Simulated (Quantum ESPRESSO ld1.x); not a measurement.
Values are calculated unless marked as measured or tabulated.
All-electron atom: U82+ in [Ne] (the NIST ground configuration).

Code: ld1.x of Quantum ESPRESSO 7.5. Model: scalar-relativistic Kohn-Sham, LDA (Slater exchange, Perdew-Zunger correlation), spin-polarised, spherical densities, point nucleus.

Energy parts (eV):
| part | energy |
|---|---|
| total | -492395.2 |
| kinetic | 614581.2 |
| electron-nucleus | -1131272.0 |
| Hartree | 28892.8 |
| exchange-correlation | -4597.3 |

Orbitals (lengths in bohr, moments of r in powers of bohr; <r^-3> diverges for s and p1/2; r(max) is where P^2 peaks):
orbital,occ.,eigenvalue (eV),<r>,<r^-3>,r(max)
1s,2,-124531,0.01363,-,0.0081
2s,2,-29721.4,0.05654,-,0.048
2p,6,-26086.4,0.05245,49150,0.041
3s,0,-12277.9,0.1362,-,0.130
3p,0,-11225.9,0.1369,14720,0.130

The highest occupied level is 2p at -26086 eV. Summed over all electrons, <r^2> = 0.02828 bohr^2, which gives a Langevin (diamagnetic) susceptibility term of -0.0224 x 10^-6 cm^3/mol. For comparison, the ionisation energy in NIST's Atomic Spectra Database is 25260 eV (theoretical). In exact Kohn-Sham theory the highest level is minus the ionisation energy; the functional's error, spin-orbit coupling or QED terms that a run lacks, the filling of open shells and the uncertainty of a tabulated value can all part the two.

Beside tabulated values, note that scalar-relativistic runs lack spin-orbit coupling.

The calculation behind this took 0.58 s of wall time on one thread (processor not recorded).
